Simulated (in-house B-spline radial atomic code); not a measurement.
A calculation on Au7+: its settings, and results tabulated from the run. Level of theory: scalar-relativistic (X2C) LDA exchange-only, spin-polarised, spherical fractional occupations, Fermi nucleus of rms radius 5.4371 fm; calculated with a B-spline radial code for spherical atoms.

Command:
```bash
python run_scf.py task.json out
```
Settings (nuclear radius in fm, mass in u):
```
Z                79
configuration    [Xe] 4f14 5d4
hamiltonian      x2c
method           lda,
spin_polarised   True
nucleus          fermi
rms_radius       5.4371
atomic_mass      196.96657
speed_of_light   137.035999084
```

Output (hartree, bohr):
```
 radial grid: 66 intervals, B-splines of order 8, outer radius 18.8312 bohr

 iter        energy (Eh)    residual
    1      -18976.947364    7.34e-01
    2      -18980.216220    3.17e-01
    3      -18982.510858    5.77e-02
    4      -18982.563523    2.27e-02
    5      -18982.569836    7.86e-03
    6      -18982.570519    1.84e-03
    7      -18982.570569    3.09e-04
    8      -18982.570571    1.82e-05
    9      -18982.570571    1.44e-06
   10      -18982.570571    2.09e-08

 total energy                    -18982.57057
 kinetic                           21817.8799
 electron-nucleus                 -47573.7412
 Hartree                            7119.6289
 exchange-correlation               -346.3382

 orbital      occ     eigenvalue          <r>       <r^2>       <1/r>       r_max
 1s up      1.000     -2958.3017    0.0160382 0.000363176     106.265    0.009442
 1s down    1.000     -2958.3016    0.0160382 0.000363176     106.265    0.009442
 2s up      1.000      -525.1993    0.0703236  0.00591868     24.9664     0.06005
 2s down    1.000      -525.1837    0.0703232  0.00591863     24.9667     0.06005
 2p up      3.000      -456.9065    0.0636236  0.00496614     20.2964     0.04916
 2p down    3.000      -456.8935    0.0636229  0.00496605     20.2967     0.04916
 3s up      1.000      -126.9671      0.18348   0.0386455     8.95543        0.17
 3s down    1.000      -126.9592     0.183476   0.0386437     8.95553        0.17
 3p up      3.000      -107.0381     0.184341   0.0395159     7.72508      0.1688
 3p down    3.000      -107.0298     0.184336   0.0395135     7.72516      0.1688
 3d up      5.000       -84.7479     0.167672    0.032929     7.15321      0.1375
 3d down    5.000       -84.7359     0.167673   0.0329288      7.1531      0.1375
 4s up      1.000       -30.5940      0.40734     0.18753     3.73735      0.3834
 4s down    1.000       -30.5776     0.407323    0.187497     3.73711      0.3835
 4p up      3.000       -24.0124     0.432796    0.213159     3.26325      0.4025
 4p down    3.000       -23.9956     0.432697    0.213026     3.26352      0.4025
 4d up      5.000       -15.8556     0.458679    0.243286     2.89309      0.4108
 4d down    5.000       -15.8354     0.458306    0.242795      2.8946      0.4108
 5s up      1.000        -7.8309      0.91224    0.930651     1.52204      0.8451
 5s down    1.000        -7.7141     0.906874    0.919979     1.53452      0.8414
 5p up      3.000        -6.0049      1.02789      1.1856     1.29842      0.9394
 5p down    3.000        -5.8652      1.02144      1.1716     1.30985      0.9339
 4f up      7.000        -6.9038     0.496965     0.29846     2.46666      0.3748
 4f down    7.000        -6.8754     0.494616    0.294983     2.47386      0.3746
 5d up      4.000        -3.7979      1.27025     1.82446     1.01983       1.127
```


One-electron X2C: radii and densities carry no picture-change correction, so inner-shell <1/r> comes out high (for 1s by about 2 % at Z = 33, 5 % at 54, 10 % at 75, 30 % at 118) and <r> low.

Timing: the run behind this took 0.21 s of wall time on one thread (processor not recorded).
